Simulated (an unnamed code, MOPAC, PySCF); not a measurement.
Torsion H5–O1–B2–Se4 in BClH2OSe (SMILES OB(Cl)[SeH]); at each angle all else is relaxed with GFN2-xTB, and the levels are single points there.
Geometry at 180° (charge 0, multiplicity 1):
```tsv
atom	x (Å)	y (Å)	z (Å)
O	-0.8708	-0.6681	-0.4473
B	-0.6548	0.5546	0.0296
Cl	-1.5273	1.2228	1.3752
Se	0.7066	1.5978	-0.8531
H	-1.5359	-1.2309	-0.0471
H	1.0483	0.5881	-1.8166
```

On the grid 0° to 330°, 90° is the highest and 180° the lowest point at MP2/CBS(def2-TZVPP, def2-QZVPP) + ΔCCSD(T)/def2-TZVPP.

Frozen-core correlation. Filled d and f shells under p-block atoms count as core. CBS(a, b) extrapolates the correlation energy as X⁻³ and adds the Hartree–Fock energy of set b. Rows in 6-31G* carry no dispersion term and start afresh at each structure (6-31G* with six Cartesian d functions); the Pople sets are all-electron and without relativity. MP2/6-31G* freezes PySCF's default core, which leaves 3d correlated. The state reached by PM6 isn't checked.

Run with the unnamed code; MOPAC for PM6 (differences of heats of formation); PySCF for 6-31G* rows, the dispersion terms. Each number belongs to the level named beside it.

```csv
level,energy at 90° less that at 180° (kcal/mol)
PM6,-2.53
PBE-D3(BJ)/def2-TZVPP,8.97
B3LYP-D4/def2-TZVPP,8.96
M06-2X/6-31G*,10.16
MP2/6-31G*,11.10
SCS-MP2/def2-TZVPP,10.07
CCSD/def2-TZVPP,9.97
CCSD(T)/def2-SVP,…
"MP2/CBS(def2-TZVPP, def2-QZVPP) + ΔCCSD(T)/def2-TZVPP",…
```

**Question.** Fill in the missing entries.

**Answer.** 
- CCSD(T)/def2-SVP, energy at 90° less that at 180° (kcal/mol): 10.51
- MP2/CBS(def2-TZVPP, def2-QZVPP) + ΔCCSD(T)/def2-TZVPP, energy at 90° less that at 180° (kcal/mol): 9.68
